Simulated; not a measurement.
A set of 12 reactions (ligand exchange), with CCSD(T)/CBS values in kJ/mol:

```csv
reaction,ΔE
`CC(F)(F)[SiH2]F` + `N[Si](F)(Cl)Cl` → `F[SiH2]N[Si](F)(Cl)Cl` + `CC(F)F`,-107.0
`[CH3][GeH2][O]C=S` + `N=CO` → `[CH3][GeH2]/[N]=C\O` + `OC=S`,39.9
`[AlH2][InH][Cl]` + H–F → `[F][InH][Cl]` + `[AlH3]`,-2.9
`BOCO[SiH3]` + `[NH2][Cd][OH]` → `[NH2][Cd][O][SiH3]` + `BOCO`,-25.7
`BC([SiH3])[SiH2]Cl` + `CCO` → `CCO[SiH2]Cl` + `BC[SiH3]`,-85.4
`CB[SiH2]BC` + NH₃ → `CBN` + `CB[SiH3]`,-151.7
`F[Si](F)(F)[GeH3]` + CH₃OH → `C[O][GeH3]` + `F[SiH](F)F`,-16.3
`N[SiH2]C[SiH](N)Cl` + H₂Se → `N[SiH2][SeH]` + `C[SiH](N)Cl`,-53.0
`F[SiH2]SS` + `C#CO` → `C#CO[SiH2]F` + `SS`,-42.1
`O[SiH]([SiH3])[O][AlH2]` + H₂Se → `[AlH2][SeH]` + `O[SiH](O)[SiH3]`,33.4
`[BH2][GeH2][CH3]` + `CC=N` → `BN=CC` + `[CH3][GeH3]`,-132.5
`BN(B)C` + `C#C[SiH2]O` → `BO[SiH2]C#C` + `BNC`,-38.3
```

Calculated with an electronic-structure code (gas phase, PBE0-D4/def2-TZVP geometries, no zero-point term in ΔE). CBS: MP2 limit from def2 TZ/QZ plus the TZ coupled-cluster correction, frozen cores. This one scheme is used for every species. DFT in def2-TZVPP. B3LYP here is the variant with VWN-RPA as its local correlation; programs differ in this. Elements past krypton have def2 core potentials. For Cd, Ge, In, Se outer-core shells are correlated without core-valence functions, which leaves a few kJ/mol of doubt a bond. Scalar relativity is left out up to krypton. Each species was taken in one conformer, which may not be the lowest.

Question: Give the mean, mean absolute and largest difference (level minus CCSD(T)/CBS, kJ/mol) for: PBE-D4, r2SCAN-D4, PBE0-D4, B3LYP-D4, ωB97X-V, ωB97M-V, r2SCAN, SCS-MP2/def2-TZVPP, CCSD/def2-TZVPP, CCSD(T)/def2-TZVPP, SCS-MP2/def2-QZVPP, HF/CBS(def2), MP2/CBS(def2), CCSD/CBS(def2). (Estimate.)

Answer: Computed: 
```tsv
level	mean	mean absolute	largest
PBE-D4	3.0	9.4	-20.8
r2SCAN-D4	-1.6	4.0	-19.1
PBE0-D4	2.1	6.5	13.6
B3LYP-D4	-1.8	5.2	-18.8
ωB97X-V	-1.1	3.5	-13.0
ωB97M-V	-1.1	3.9	-9.7
r2SCAN	-2.2	4.4	-19.1
SCS-MP2/def2-TZVPP	-4.0	5.6	-16.2
CCSD/def2-TZVPP	-1.7	4.0	-7.2
CCSD(T)/def2-TZVPP	-0.9	2.5	-5.5
SCS-MP2/def2-QZVPP	-3.7	5.1	-13.7
HF/CBS(def2)	-11.2	16.6	-27.6
MP2/CBS(def2)	-1.4	2.9	-6.3
CCSD/CBS(def2)	-0.8	2.0	-4.5
```

The largest T1 diagnostic in the set is 0.018, for `OC=S` (customary mark 0.02).

CCSD(T)/CBS is a level of theory with its own doubt, and the functionals carry their triple-zeta basis error, so these figures describe this set and don't rank the functionals.

Wall-clock times of runs on species here (2 to 15 atoms): PBE-D4/def2-TZVPP single point (47 runs), 0.2 to 14 s each on 2 to 4 threads, plus one NVIDIA H100 GPU for one of the runs; wB97X-V/def2-TZVPP single point (47 runs), 0.4 to 36 s each on 2 to 4 threads, plus one NVIDIA H100 GPU for one of the runs; MP2/def2-QZVPP single point (35 runs), 3.3 to 58 s each on 2 to 4 threads, plus one NVIDIA H100 GPU for 2 of the runs; PBE0-D4/def2-TZVP vibrational analysis (41 runs), 1.2 s to 5.1 min each on 2 to 4 threads, plus one NVIDIA H100 GPU for 3 of the runs. They ran on various AMD EPYC, Arm Neoverse and Intel Xeon processors (where recorded). Some hosts and some GPUs were shared with other jobs. The program was a development build.
